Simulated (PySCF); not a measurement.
**Telling isomers of C$_{6}$H$_{8}$F$_{2}$O apart by NMR**

Theoretical values (PySCF 2.14.0 with density-fitted response routines): NMR shieldings at PBE0/pcSseg-1/GIAO, GFN2-xTB geometry. Rapidly exchanging positions averaged, a single conformation, gas phase, no relativistic terms.

Scale: TMS for 1H (σ = 31.72 ppm) and 13C (σ = 186.93 ppm) (reference shieldings calculated alike). Splittings of carbon signals by F and P are missing where no couplings were computed. Where no couplings were computed, multiplicities follow the n + 1 count of equivalent neighbours, and m marks all less simple cases (inequivalent or close neighbours, rings, F or P nearby). Shifts are as computed. Against solution values, carbons near 30 ppm lie about +3 ppm off and those near 130 ppm about +5 ppm. Of 1211 compounds with measured shifts, 218 miss one by over three times the rms of a fit or turn the order of signals round; such compounds aren't used in these exercises.

(1) Tabulate the signals of `C=CC/C=C/OC(F)F`, `FC(F)[C@]12CO[C@H](C1)C2` and their relative energies.

(2) What is the quickest way to tell C=CC/C=C/OC(F)F from FC(F)[C@]12CO[C@H](C1)C2?

## Answers

(1) 
```tsv
SMILES	carbon types	δC	δH	E rel. (kcal/mol)
C=CC/C=C/OC(F)F	4×CH 2×CH2	147.8, 146.7, 122.5, 122.3, 115.4, 39.9	6.53 (m, 1H), 6.50 (m, 1H), 5.88 (m, 1H), 5.47 (m, 1H), 5.31 (m, 1H), 5.05 (m, 1H), 2.81 (m, 2H)	3.7
FC(F)[C@]12CO[C@H](C1)C2	1×C 2×CH 3×CH2	123.0, 79.7, 69.3, 52.5, 42.8	6.47 (m, 1H), 4.40 (m, 1H), 4.07 (s, 2H), 1.62 (m, 2H), 1.61 (m, 2H)	0.0
```

Energies are electronic energies at PBE0/pcSseg-1 on these geometries, without zero-point or thermal terms, each for the one conformer computed, which needn't be the lowest.

(2) Count the carbon signals: 6 against 5. The first has a terminal =CH2 carbon at 122.5 ppm, the second a quaternary sp3 carbon in a ring (C) at 52.5 ppm. Their most deshielded carbons lie at 147.8 and 123.0 ppm.

Cost: of two timed runs behind this (PBE0/pcSseg-1 NMR shielding; inputs of 17 atoms), the shorter needed 65 s of wall time and the longer 1.7 min, on one thread of Arm Neoverse N1 (where recorded). Some hosts were shared with other jobs.
